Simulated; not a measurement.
Reaction (formal exchange of groups at a Ga–H bond): `[F][GaH][SH]` + `C=COCCCC` → `C[CH2][Ga]([F])[SH]` + `C=COCC`

Isolated molecules relaxed with PBE0-D4/def2-TZVP; ΔE leaves out vibrations. CCSD(T)/CBS adds triple-zeta CCSD(T) − MP2 to the extrapolated MP2 energy (def2 sets, frozen cores). For Ga outer-core shells are correlated without core-valence functions, which leaves a few kJ/mol of doubt a bond. Scalar relativity is left out up to krypton. Each species was taken in one conformer, which may not be the lowest.

`[F][GaH][SH]`:

Z-matrix (Å, degrees):
```
Ga
F 1 1.756
S 1 2.183 2 113.1
H 1 1.547 2 118.7 3 180.0
H 3 1.345 1 92.1 2 -0.0
```

`C=COCCCC`:

Cartesian coordinates in Å:
```
C 1.773 2.533 -0.297
C 1.632 1.469 -1.083
O 1.127 0.266 -0.768
C 0.674 0.091 0.561
C 0.125 -1.310 0.702
C -1.047 -1.624 -0.220
C -2.269 -0.752 0.014
H 2.202 3.432 -0.715
H 1.481 2.551 0.744
H 1.939 1.487 -2.124
H -0.090 0.845 0.786
H 1.509 0.250 1.254
H -0.179 -1.440 1.747
H 0.937 -2.021 0.519
H -0.718 -1.526 -1.259
H -1.319 -2.675 -0.083
H -2.068 0.298 -0.211
H -3.101 -1.064 -0.621
H -2.606 -0.811 1.054
```

`C[CH2][Ga]([F])[SH]`:

Cartesian coordinates in Å:
```
C 1.123 -0.681 -0.493
C 0.733 0.436 0.466
Ga -1.193 0.774 0.580
F -1.793 2.018 1.670
S -2.835 -0.209 -0.494
H 2.207 -0.823 -0.515
H 0.805 -0.467 -1.516
H 0.678 -1.636 -0.205
H 1.073 0.226 1.484
H 1.200 1.385 0.185
H -2.000 -1.023 -1.164
```

`C=COCC`:

Cartesian coordinates in Å:
```
C 1.234 0.396 -1.801
C 1.032 -0.713 -1.095
O 0.264 -0.876 -0.005
C -0.426 0.266 0.465
C -1.222 -0.132 1.680
H 1.890 0.351 -2.659
H 0.777 1.347 -1.565
H 1.508 -1.652 -1.361
H 0.299 1.054 0.706
H -1.079 0.648 -0.330
H -1.943 -0.912 1.431
H -0.565 -0.507 2.466
H -1.768 0.731 2.068
```

```
              species  CCSD(T)/CBS(def2) energy (Eh)
       `[F][GaH][SH]`                    -2422.78377
           `C=COCCCC`                     -310.68703
`C[CH2][Ga]([F])[SH]`                    -2501.31839
             `C=COCC`                     -232.16557
```

Problem. Work out ΔE.

Solution. ΔE = (-2501.31839) + (-232.16557) − (-2422.78377) − (-310.68703) = -0.01316 Eh = -8.3 kcal/mol.

Largest T1 diagnostic among the species: 0.014.

In def2-TZVPP, CCSD(T) changes the Hartree–Fock value by −1.1 kcal/mol (the triples alone add −0.1 kcal/mol) and MP2 changes it by −1.8 kcal/mol.

Wall times of runs on species here (5 to 19 atoms): PBE0-D4/def2-TZVPP single point (4 runs), 2.7 to 14 s each on 2 to 4 threads, plus one NVIDIA H100 GPU for one of the runs; PBE0-D4/def2-TZVP relaxation (4 runs), 18 to 37 s each on 2 to 4 threads, plus one NVIDIA H100 GPU for one of the runs; CCSD(T)/def2-TZVPP single point (4 runs), 28 s to 6.3 min each on 2 to 4 threads, plus one NVIDIA H100 GPU for one of the runs; PBE0-D4/def2-TZVP vibrational analysis (3 runs), 77 s to 3.8 min each on 2 to 4 threads. They ran on AMD EPYC 7R13 or Arm Neoverse V1 (where recorded). Some hosts and some GPUs were shared, so the times are rough. The program was a development build.
